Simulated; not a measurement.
Start from `N#CC1CCCC1` and change one atom or group to get `CC1CCCC1`.

PBE0-D4/def2-TZVP geometries, multiplicity 1.

```csv
property,`N#CC1CCCC1`
size of the dipole moment (B3LYP/def2-TZVPP) / D,4.16
size of the dipole moment (PBE/def2-TZVPP) / D,4.10
LUMO energy (B3LYP/def2-TZVPP) / eV,0.14
LUMO energy (ωB97M-V/def2-TZVPP) / eV,2.03
LUMO energy (PBE0/def2-TZVPP) / eV,0.45
HOMO energy (PBE/def2-TZVPP) / eV,-7.63
```

(1) Give the same properties after the change, and the shifts. (Estimate.)

## Answers

(1) The program gave:
```csv
property,`CC1CCCC1`,shift
size of the dipole moment (B3LYP/def2-TZVPP) / D,0.10,-4.06
size of the dipole moment (PBE/def2-TZVPP) / D,0.10,-4.00
LUMO energy (B3LYP/def2-TZVPP) / eV,0.81,0.67
LUMO energy (ωB97M-V/def2-TZVPP) / eV,2.57,0.54
LUMO energy (PBE0/def2-TZVPP) / eV,1.14,0.69
HOMO energy (PBE/def2-TZVPP) / eV,-7.28,0.35
```

With PBE0 the HOMO rises by 0.32 eV and the LUMO rises by 0.69 eV, so the gap widens by about 0.37 eV. PBE moves the HOMO by 0.35 eV and ωB97M-V by 0.31 eV. Dipoles are sizes alone; their direction can turn.

B3LYP here is the variant with VWN-RPA as its local correlation; programs differ in this.

Positive LUMOs are unbound, so they and the gaps depend on the basis.

Wall-clock times of runs on species here (16 to 18 atoms): PBE0-D4/def2-TZVPP single point (2 runs), 2 to 15 s each; PBE0-D4/def2-TZVP vibrational analysis, 4.1 min. They ran on one NVIDIA H100 GPU, with 2 threads of AMD EPYC 7R13. The hosts and some GPUs were shared, and the program was a development build.
